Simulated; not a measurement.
A set of 12 reactions (redistribution), with CCSD(T)/CBS values in kJ/mol:

```tsv
reaction	ΔE
`CB(F)[NH][AlH2]` + `CB[SiH2][AlH2]` → `CB(F)[SiH2][AlH2]` + `CB[NH][AlH2]`	12.5
`C[SiH2][SiH2]Cl` + `FBS` → `F[SiH2][SiH2]Cl` + `CBS`	0.4
`C[SiH2][SiH](O)Cl` + `OC(O)[SiH3]` → `C[SiH2][SiH](O)O` + `OC([SiH3])Cl`	-3.5
`O[SiH2]I` + `F[SiH2]O[SiH](F)F` → `O[SiH](I)[SiH2]F` + `O[SiH](F)F`	139.2
`O[SiH2]I` + `[Cl][Sn][Cl]` → `Cl[SiH2]I` + `[OH][Sn][Cl]`	68.8
`[Cl][Sn][Cl]` + `[SiH3]OC[TeH]` → `[SiH3][O][Sn][Cl]` + `ClC[TeH]`	22.2
`C[SiH2][O][GeH3]` + `CBC([SiH3])Cl` → `C[SiH2][O][GeH2][CH3]` + `BC([SiH3])Cl`	13.0
`C[SiH2]O` + `O[SiH](O)O[SiH2]F` → `C[SiH](O)O[SiH](O)O` + `F[SiH3]`	-11.9
`N#[C][Ge]([F])([F])[F]` + `[F][GeH2][Cl]` → `[F][GeH]([F])[F]` + `N#[C][GeH]([F])[Cl]`	-20.1
`CB([SeH])[SeH]` + `CO[SiH](C)[GeH3]` → `C[B]([GeH3])[SeH]` + `CO[SiH](C)[SeH]`	5.0
`NC[SiH](Cl)I` + `[Cl][K]` → `NC[SiH](Cl)Cl` + `[K][I]`	-45.5
`OBO` + `N=[CH][Al]([F])[SH]` → `N=CBO` + `[OH][Al]([F])[SH]`	-18.0
```

Gas-phase electronic energies from the program, PBE0-D4/def2-TZVP geometries. CCSD(T)/CBS adds triple-zeta CCSD(T) − MP2 to the extrapolated MP2 energy (def2 sets, frozen cores). This one scheme is used for every species. Functionals use def2-TZVPP. B3LYP here is the variant with VWN-RPA as its local correlation; programs differ in this. def2 core potentials past Kr. For Ge, I, K, Se, Sn, Te outer-core shells are correlated without core-valence functions, which leaves a few kJ/mol of doubt a bond. Scalar relativity is left out up to krypton. Each species was taken in one conformer, which may not be the lowest. Close contacts that the SMILES don't draw, and that count in the energies: Al···F 2.01 Å in `CB(F)[NH][AlH2]`; H···Al 1.95 Å in `CB[NH][AlH2]`.

(1) Give the mean, mean absolute and largest difference (level minus CCSD(T)/CBS, kJ/mol) for: PBE-D4, r2SCAN-D4, B3LYP-D4, ωB97X-V, ωB97M-V, PBE0, B3LYP, MP2/def2-TZVPP, SCS-MP2/def2-TZVPP, CCSD(T)/def2-TZVPP, SCS-MP2/def2-QZVPP, HF/CBS(def2), MP2/CBS(def2), CCSD/CBS(def2). (Best estimate.)

The largest T1 diagnostic in the set is 0.017, for `[OH][Sn][Cl]` (customary mark 0.02).

CCSD(T)/CBS is a level of theory with its own doubt, and the functionals carry their triple-zeta basis error, so these figures describe this set and don't rank the functionals.

Results:

(1) The program gave:
```json
{"level": "PBE-D4", "mean": "0.4", "mean absolute": "8.4", "largest": "-29.1"}
{"level": "r2SCAN-D4", "mean": "1.6", "mean absolute": "4.9", "largest": "12.9"}
{"level": "B3LYP-D4", "mean": "1.9", "mean absolute": "4.4", "largest": "12.1"}
{"level": "ωB97X-V", "mean": "0.6", "mean absolute": "3.6", "largest": "-9.7"}
{"level": "ωB97M-V", "mean": "1.3", "mean absolute": "3.7", "largest": "-11.1"}
{"level": "PBE0", "mean": "1.7", "mean absolute": "7.2", "largest": "-16.5"}
{"level": "B3LYP", "mean": "2.2", "mean absolute": "4.4", "largest": "12.4"}
{"level": "MP2/def2-TZVPP", "mean": "-0.3", "mean absolute": "2.4", "largest": "-9.0"}
{"level": "SCS-MP2/def2-TZVPP", "mean": "0.1", "mean absolute": "3.0", "largest": "11.0"}
{"level": "CCSD(T)/def2-TZVPP", "mean": "0.3", "mean absolute": "2.5", "largest": "-10.7"}
{"level": "SCS-MP2/def2-QZVPP", "mean": "0.1", "mean absolute": "2.7", "largest": "11.2"}
{"level": "HF/CBS(def2)", "mean": "5.3", "mean absolute": "9.7", "largest": "32.3"}
{"level": "MP2/CBS(def2)", "mean": "-0.5", "mean absolute": "1.9", "largest": "5.3"}
{"level": "CCSD/CBS(def2)", "mean": "0.7", "mean absolute": "1.4", "largest": "4.1"}
```

Wall-clock times of runs on species here (2 to 15 atoms): PBE-D4/def2-TZVPP single point (46 runs), 0.65 to 12 s each on 2 to 8 threads, plus one NVIDIA H100 GPU for 4 of the runs; r2SCAN-D4/def2-TZVPP single point (46 runs), 1.1 to 20 s each on 2 to 8 threads, plus one NVIDIA H100 GPU for 4 of the runs; B97M-V/def2-TZVPP single point (33 runs), 1.7 to 24 s each on 2 to 8 threads; MP2/def2-QZVPP single point (37 runs), 2.5 to 49 s each on 2 to 8 threads, plus one NVIDIA H100 GPU for 5 of the runs; PBE0-D4/def2-TZVP relaxation (46 runs), 2.8 s to 3.1 min each on 2 to 8 threads, plus one NVIDIA H100 GPU for 5 of the runs; PBE0-D4/def2-TZVP vibrational analysis (33 runs), 7.5 s to 7.8 min each on 2 to 8 threads. They ran on various AMD EPYC, Arm Neoverse and Intel Xeon processors (where recorded). Some hosts and some GPUs were shared, so the times are rough. The program was a development build.
